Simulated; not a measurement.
Exchange energies: the exact (Fock) value of the Kohn-Sham orbitals and density-functional approximations, in hartree. Species: Tc [Kr] 4d5 5s2; Cm3+ [Rn] 5f7; Sc3+ [Ar]; Ca [Ar] 4s2; Tc2+ [Kr] 4d5. Method: non-relativistic Kohn-Sham, PBE, spin-polarised, spherical densities, point nucleus; computed with a radial shooting solver on a logarithmic mesh with Libxc functionals. Every spin shell is full or empty, so the densities are truly spherical. Functionals are evaluated on that one density, not self-consistently.

functional	Tc	Cm3+	Sc3+	Ca	Tc2+
exact	-124.292	-461.935	-37.3084	-35.1892	-124.048
LDA	-117.90	-445.71	-34.563	-32.598	-117.60
B88	-124.37	-462.16	-37.297	-35.196	-124.07
PBE	-123.79	-460.35	-37.097	-35.019	-123.49
PW91	-124.32	-462.07	-37.257	-35.169	-124.01
AM05	-118.37	-446.49	-34.878	-32.889	-118.09
SOGGA	-121.33	-454.15	-36.068	-34.033	-121.04
EV93	-124.09	-459.33	-37.602	-35.506	-123.80
r2SCAN	-124.22	-460.88	-37.309	-35.183	-123.95
MS2	-123.67	-458.78	-37.298	-35.193	-123.38
MVS	-124.36	-462.09	-37.243	-35.115	-124.11

Timing: 5 timed runs behind this took 0.13 to 0.34 s of wall time each (median 0.21 s), on one thread (processor not recorded).
